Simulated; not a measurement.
A geometry optimisation was started from the structure below. C2H10Ge2 (intended: SMILES [GeH3][CH2][CH2][GeH3]), positions of Ge1 and C3 exchanged.

```xyz
14

Ge    -0.3846    -0.3137     0.5780
C      0.3846     0.3137    -0.5780
C      2.2440    -0.2688    -0.5463
Ge    -2.2440     0.2688     0.5463
H      3.0065     0.3806    -1.7290
H      2.3013    -1.8122    -0.6757
H      2.8952     0.1637     0.7921
H      0.3575     1.4210    -0.4965
H     -0.0671     0.0086    -1.5457
H     -0.3575    -1.4210     0.4965
H      0.0671    -0.0086     1.5456
H     -2.3013     1.8122     0.6757
H     -3.0065    -0.3806     1.7290
H     -2.8952    -0.1637    -0.7921
```
Charge 0, spin multiplicity 1.

Task: Describe the outcome of relaxing it with PBE0/def2-TZVP, restricted as run.

Result: After 11 energy evaluations the energy has fallen by 422.4 kcal/mol and it settles, with no atom migrating, into the isomer that the exchange set up, SMILES C[CH2][GeH2][GeH3]. Against the start: Newly counted as bonds: C2–C3 (1.95 → 1.52 Å), C3–H5 (1.55 → 1.09 Å), C3–H6 (1.55 → 1.09 Å), C3–H7 (1.55 → 1.09 Å). The end point (Cs): minimum.

Final geometry:
```xyz
14

Ge    -0.2943    -0.4429     0.7154
C      0.8237     0.2919    -0.7263
C      2.2677    -0.1870    -0.6660
Ge    -2.5865     0.3420     0.5864
H      2.8621     0.2387    -1.4796
H      2.3332    -1.2750    -0.7472
H      2.7464     0.0996     0.2739
H      0.7726     1.3822    -0.6608
H      0.3613     0.0137    -1.6773
H     -0.2803    -1.9849     0.6397
H      0.3033    -0.0435     2.0818
H     -2.6428     1.8770     0.6898
H     -3.4396    -0.2462     1.7233
H     -3.2267    -0.0656    -0.7532
```

The intended structure (SMILES [GeH3][CH2][CH2][GeH3]) lies 13.6 kcal/mol higher at this level. Bonds are judged by distance (1.2 times the sum of covalent radii, 1.32 for bridging hydrogen, 1.5 where pieces are held stiffly; atoms across a flat four-ring of two O, N, S or halogen bridges, and doubly bridged s-block atoms, are not joined).
